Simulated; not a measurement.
The numbers below are computed, except where a source is named.
Se, configuration [Ar] 3d10 4s2 4p3.5 4f0.5 (fractional occupations, a model configuration).

Code: a radial shooting solver on a logarithmic mesh with Libxc functionals. Model: scalar-relativistic Kohn-Sham, SCAN, spin-unpolarised, spherical densities, finite nucleus; meta-GGA in the generalised Kohn-Sham scheme; Fermi nuclear charge, rms radius 4.14 fm.

Energy parts (hartree):
total: -2430.40981
kinetic: 2480.12462
electron-nucleus: -5853.64462
Hartree: 1031.36180
exchange-correlation: -88.25161

Orbitals (lengths in bohr, moments of r in powers of bohr):
| orbital | occ. | eigenvalue (hartree) | <r^2> | <r^4> |
|---|---|---|---|---|
| 1s | 2 | -460.9553 | 0.002618 | 0.00001768 |
| 2s | 2 | -59.75487 | 0.04518 | 0.003539 |
| 2p | 6 | -52.48903 | 0.03586 | 0.002585 |
| 3s | 2 | -8.23539 | 0.3775 | 0.2272 |
| 3p | 6 | -5.93323 | 0.4064 | 0.2820 |
| 3d | 10 | -2.15759 | 0.4963 | 0.5575 |
| 4s | 2 | -0.81230 | 3.637 | 21.39 |
| 4p | 3.5 | -0.38627 | 5.570 | 53.91 |
| 4f | 0.5 | -0.00919 | 901.1 | 1032000 |

The highest occupied level is 4f at -0.250 eV. Summed over all electrons, <r^2> = 485.8 bohr^2, which gives a Langevin (diamagnetic) susceptibility term of -385 x 10^-6 cm^3/mol.

Timing: the run behind this took 0.41 s on one thread (processor not recorded).
